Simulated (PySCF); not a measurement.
Choosing a molecule for a target property.

All species are isolated and taken at one optimised geometry, non-relativistic unless stated. Electronic properties by PySCF.

Dipoles, sizes and rotational constants follow the conformer. The torsions of the flexible species, by atom-mapped SMILES:
- `[CH3:1][O:2]/[C:3]([F:4])=[C:5](\[CH3:6])[F:7]`: C1–O2–C3–F4 -12°
- `[CH3:1][CH2:2][N:3]([PH2:4])[CH2:5][CH3:6]`: C1–C2–N3–P4 90°, C2–N3–C5–C6 95°, H–P4–N3–C2 -111°, H–P4–N3–C2 158°
- `[O:1]=[C:2]([F:3])[c:4]1[cH:5][cH:6][cH:7][cH:8][c:9]1[F:10]`: O1–C2–C4–C5 0°
- `[O:1]=[CH:2][c:3]1[p:4][cH:5][p:6][cH:7][p:8]1`: O1–C2–C3–P4 180°

Question: Wanted: lowest triplet excitation (Tamm–Dancoff) between 2.6 eV and 3.4 eV (TDA PBE0/def2-SVPD) and lowest singlet excitation below 5.5 eV (TDDFT PBE0/def2-SVPD), at GFN2-xTB geometries. Which candidate meets both?
A. `CO/C(F)=C(\C)F`
B. `O=C(F)c1ccccc1F`
C. `ClC1=C/C=C\C=C/C=C\1`
D. `O=Cc1pcpcp1`
E. `CCN(P)CC`

Answer: C. Computed values:
```csv
species,lowest triplet excitation (Tamm–Dancoff),lowest singlet excitation
O=Cc1pcpcp1,2.30 eV,2.73 eV
ClC1=C/C=C\C=C/C=C\1,2.99 eV,3.90 eV
O=C(F)c1ccccc1F,3.77 eV,4.82 eV
CO/C(F)=C(\C)F,4.31 eV,5.56 eV
CCN(P)CC,5.00 eV,5.39 eV
```

Question: Wanted: static isotropic polarisability above 100 au (PBE0/def2-SVPD) and dipole moment above 3 D (PBE0/def2-SVPD), at GFN2-xTB geometries. Which candidate meets both?
A. `O=CC1=PC=PC=P1`
B. `C(/F)(=C(\OC)F)C`
C. `CCN(P)CC`
D. `C1=C\C=C/C(Cl)=C\C=C/1`

Answer: A. Computed values:
```csv
species,static isotropic polarisability,dipole moment
C(/F)(=C(\OC)F)C,57.4 au,2.60 D
CCN(P)CC,83.6 au,1.46 D
C1=C\C=C/C(Cl)=C\C=C/1,105.2 au,1.96 D
O=CC1=PC=PC=P1,124.7 au,3.13 D
```

Question: Wanted: smallest rotational constant above 0.83 GHz (GFN2-xTB) and HOMO–LUMO gap above 6 eV (PBE0/def2-SVPD), at GFN2-xTB geometries. Which candidate meets both?
A. `O=C(F)c1ccccc1F`
B. `O=Cc1pcpcp1`
C. `C1(/C=C\C=C/C=C\C=1)Cl`
D. `CO/C(F)=C(\C)F`

Answer: D. Computed values:
```csv
species,smallest rotational constant,HOMO–LUMO gap
O=Cc1pcpcp1,0.697 GHz,4.09 eV
O=C(F)c1ccccc1F,0.794 GHz,5.77 eV
C1(/C=C\C=C/C=C\C=1)Cl,0.857 GHz,5.15 eV
CO/C(F)=C(\C)F,1.369 GHz,6.79 eV
```

Question: Wanted: HOMO energy below -7 eV (PBE0/def2-SVPD) and electronic spatial extent ⟨r²⟩ about the centre of nuclear charge above 1330 bohr² (PBE0/def2-SVPD), at GFN2-xTB geometries. Which candidate meets both?
A. `CO/C(F)=C(\C)F`
B. `O=C(F)c1ccccc1F`
C. `C1(/C=C\C=C/C=C\C=1)Cl`
D. `O=Cc1pcpcp1`

Answer: D. Computed values:
| species | HOMO energy | electronic spatial extent ⟨r²⟩ about the centre of nuclear charge |
| --- | --- | --- |
| O=C(F)c1ccccc1F | -8.01 eV | 1315 bohr² |
| O=Cc1pcpcp1 | -7.53 eV | 1480 bohr² |
| C1(/C=C\C=C/C=C\C=1)Cl | -6.60 eV | 1354 bohr² |
| CO/C(F)=C(\C)F | -6.34 eV | 831 bohr² |

Run times: 5 timed runs behind this (TDDFT PBE0/def2-SVPD; inputs of 11 to 18 atoms) took 19 s to 3.1 min of wall time each (median 48 s), on one thread of Arm Neoverse V2 or Intel Xeon Platinum 8259CL (where recorded). Some hosts were shared with other jobs, which can slow a run.
